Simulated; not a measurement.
CH$_{3}$O, charge -1, singlet, geometry from GFN2-xTB (a state made from the parent by changing its charge) (a gas-phase anion, which may not be bound at this level); HF/STO-3G.

The input:
Input:
```yaml
crystal:
  periodic: [false, false, false]
  atoms:
    - {symbol: C, position_ang: [-0.51390156, 0.07626767, 0.02223563]}
    - {symbol: O, position_ang: [0.76449148, -0.11345749, -0.03307821]}
    - {symbol: H, position_ang: [-1.00021609, -0.07494676, 1.06091615]}
    - {symbol: H, position_ang: [-0.87862308, 1.13345583, -0.27366344]}
    - {symbol: H, position_ang: [-1.15368332, -0.60845513, -0.65604075]}
basis:
  gaussian:
    orbitals: STO-3G
hamiltonian:
  xc: hf
total_charge: -1
```

### Question
What does the program print? Leave out banner, timings and long lists.

### Answer

```
Functional definition: HF
181 factors; integrals over basis functions are off by at most 1.5e-5 eV
mean field evaluation 1: about -3064.2619 eV, gradient 2.8e1 eV
mean field evaluation 2: about -3064.3734 eV, gradient 2.8e1 eV
mean field evaluation 4: about -3066.7313 eV, gradient 1.8e0 eV
mean field evaluation 8: about -3066.7474 eV, gradient 4.1e-2 eV
mean field -3066.74741112 eV, -112.7008886425 hartree, gradient 6.9e-5 eV, S^2 0.000000; 0 other end points of the search recorded, 0 dependent functions left out
reference -3066.74741112 eV, -112.7008886425 hartree; 9, 9 occupied and 4, 4 virtual orbitals, 181 factors
Total energy: -3066.74741112 eV, -112.7008886425 hartree
```
